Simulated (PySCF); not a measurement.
# Vertical excitation energies

Zr(C5H4SH)Cl3, C5H5Cl3SZr (singlet state).
SMILES: `S[c-]12->[Zr+]345([Cl])([Cl])([Cl])<-[cH]([cH]->3[cH]->41)[cH]->52`

Method used: TDDFT B3LYP/def2-SVPD, vertical, gas phase, core orbitals frozen in the response, def2 core potentials past Kr (PySCF 2.14.0, density-fitted response routines). Isolated species at its PBE0-D3(BJ)/def2-SVP geometry, gas phase. Spin–orbit coupling is left out.

| state | E (eV) | λ (nm) | f | \|μ\| (D) | main configurations (H = HOMO, L = LUMO) |
| --- | --- | --- | --- | --- | --- |
| S1 | 3.67 | 338.0 | 0.0021 | 0.39 | H→L (96%) |
| S2 | 3.84 | 322.7 | 0.042 | 1.69 | H→L+1 (85%), H→L+2 (11%) |
| S3 | 4.02 | 308.2 | 0.051 | 1.82 | H→L+2 (87%), H→L+1 (10%) |
| S4 | 4.51 | 275.2 | 0.014 | 0.91 | H-1→L (88%), H-1→L+1 (8%) |
| S5 | 4.54 | 273.3 | 0.0099 | 0.76 | H-1→L+1 (88%), H-1→L (8%) |
| S6 | 4.81 | 257.8 | 0.014 | 0.86 | H-1→L+2 (95%) |
| S7 | 5.21 | 238.1 | 0.0026 | 0.36 | H-2→L (85%) |
| S8 | 5.24 | 236.6 | 0.0034 | 0.42 | H→L+3 (41%), H→L+4 (17%), H→L+5 (14%) |
| S9 | 5.29 | 234.3 | 0.010 | 0.71 | H-2→L+1 (56%), H-3→L (20%), H→L+3 (10%) |
| S10 | 5.38 | 230.5 | 0.0034 | 0.41 | H→L+5 (45%), H-3→L (21%), H→L+3 (19%) |

Triplets (Tamm–Dancoff): T1 3.41 eV, H→L+1 (52%), H→L (45%); T2 3.46 eV, H→L (52%), H→L+1 (45%); T3 3.88 eV, H→L+2 (96%); T4 4.21 eV, H-1→L (96%).

The lowest singlet lies at 3.67 eV (338 nm, ultraviolet) and is very weak; its leading configuration is HOMO→LUMO (96%). The strongest level in the table is S3 at 4.02 eV (308 nm, f = 0.051). For S1 the Löwdin share of zirconium is at most 8% in HOMO and 57% in LUMO (ligand-to-metal charge transfer by this measure); for S3 the Löwdin share of zirconium is at most 8% in HOMO and 68% in LUMO+2 (ligand-to-metal charge transfer by this measure). Of the 10 states listed, 5 reach f = 0.01 and none stays under 0.0005. Orbital energies (eV): HOMO-3 -8.69, HOMO-2 -8.62, HOMO-1 -7.90, HOMO -6.96, LUMO -2.41, LUMO+1 -2.34, LUMO+2 -2.02. Weighted by f, the mean energy of these states is 4.28 eV. No computed singlet lies in the visible range (380 to 750 nm); the lowest, at 338 nm, stands 0.41 eV above its violet end (3.26 eV). All these states lie below the vertical ionisation energy of 8.76 eV (ΔSCF). Singlets were solved by full linear response, triplets in the Tamm–Dancoff approximation.

Cost: the TDDFT B3LYP/def2-SVPD run behind this (15 atoms in its input) took 6.4 min (wall time) on one thread of Arm Neoverse V1, with a peak memory of 1.5 GiB. The host was shared with other jobs, which can slow a run.
